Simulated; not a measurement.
The numbers below are computed, except where a source is named.
Correlation energies from several functionals, in hartree. Species: As [Ar] 3d10 4s2 4p3; Zn+ [Ar] 3d10 4s1; Sr+ [Kr] 5s1; Mn [Ar] 3d5 4s2; Lu3+ [Xe] 4f14. Level of theory: non-relativistic Kohn-Sham, exchange-only B88, spin-polarised, spherical densities, point nucleus (a radial shooting solver on a logarithmic mesh with Libxc functionals). Every spin shell is full or empty, so the densities are truly spherical. Functionals are evaluated on that one density, not self-consistently.

functional,As,Zn+,Sr+,Mn,Lu3+
PW92,-2.9252,-2.6056,-3.4016,-2.0501,-7.1106
VWN5,-2.9393,-2.6182,-3.4170,-2.0601,-7.1405
PBE,-1.5559,-1.3739,-1.8238,-1.0397,-4.1272
P86,-1.7706,-1.5588,-2.0788,-1.1893,-4.6434
TPSS,-1.5584,-1.3760,-1.8254,-1.0441,-4.1268
revTPSS,-1.5836,-1.3974,-1.8519,-1.0659,-4.1616
SCAN,-1.5681,-1.3904,-1.8256,-1.0566,-4.1780
r2SCAN,-1.5793,-1.3983,-1.8411,-1.0646,-4.1943
Tao-Mo,-1.4839,-1.3102,-1.7449,-0.98008,-4.0308

Cost: 5 timed runs behind this needed 0.14 to 0.23 s of wall time each (median 0.17 s), on one thread (processor not recorded).
